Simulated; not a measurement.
No2+, configuration [Rn] 5f14. Calculated with a radial shooting solver on a logarithmic mesh with Libxc functionals: scalar-relativistic Kohn-Sham, PBE, spin-polarised, spherical densities, finite nucleus; Fermi nuclear charge, rms radius 5.9 fm (estimated from 0.836 A^(1/3) + 0.57 fm).

Local quantities along the radius. ELF = 1/(1 + alpha^2) is the electron localisation function; alpha = (tau - tau_W)/tau_unif compares the Pauli kinetic energy density with that of the uniform gas (summed over spins). tau is taken from the large components.

```
   r/bohr * ELF (the largest magnitude, 0.999, reaches the edge; | marks zero)
 0.001489 |                                                      *
 0.002034 |                                                      *
 0.002779 |                                                      *
 0.003796 |                                                      *
 0.005228 |                                                     *
 0.007142 |                                                  *
 0.009757 |                                       *
  0.01344 |                     *
  0.01836 |                   *
  0.02508 |                                *
  0.03454 |                                        *
  0.04718 |                                *
  0.06446 |                  *
  0.08806 |                               *
   0.1213 |                                    *
   0.1657 |                 *
   0.2263 |                                *
   0.3117 |                                   *
   0.4258 |               *
   0.5817 |                                *
   0.8011 |                             *
    1.094 |                        *
    1.495 |                            *
    2.043 |                   *
    2.813 |   *
    3.843 *
     5.25 *
```

On this mesh the ELF has minima near r = 0.016, 0.064, 0.17, 0.43, 1.1 bohr, which separate the shells, and maxima near 0.035 (0.75), 0.10 (0.69), 0.27 (0.71), 0.68 (0.63), 1.5 (0.52).

The run behind this took 0.5 s (wall time) on one thread (processor not recorded).
